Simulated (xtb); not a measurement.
Here is a job for xtb. It puts the radical H5O7Si2 in a sextet (five unpaired electrons), an excited spin state; the ground state is a doublet.
```
$ xtb mol.xyz --gfn 0 --chrg 0 --uhf 5 --json

# file mol.xyz
14

O     -1.38566584     0.78660913     1.19374284
Si    -1.44979382    -0.46813140     0.23735113
O     -2.72428454    -0.73770735    -0.72031402
O     -1.04288332    -1.88133176     0.90580808
O     -0.20484634     0.13436120    -0.66872121
Si     1.34533370     0.49601259    -0.26815213
O      1.34062698     1.40711970     1.06276785
O      2.23515150    -0.84507062    -0.08154727
O      1.86220299     1.25294659    -1.59312161
H     -3.07490152    -0.01432190    -1.23243207
H     -1.44040589    -2.67660478     0.55969025
H      0.48367677     1.57776362     1.46573652
H      2.06165158    -1.42767514     0.65418423
H      2.79000916     1.21508668    -1.80488245
```

**Question.** What partial charges in atom order does GFN0-xTB run with xtb give?

**Answer.** O1 -0.54, Si2 1.04, O3 -0.64, O4 -0.63, O5 -0.48, Si6 1.00, O7 -0.63, O8 -0.63, O9 -0.57, H10 0.41, H11 0.41, H12 0.47, H13 0.41, H14 0.39

**Question.** What is the computed total energy of this sextet (GFN0-xTB)?

**Answer.** -28.6573 Eh
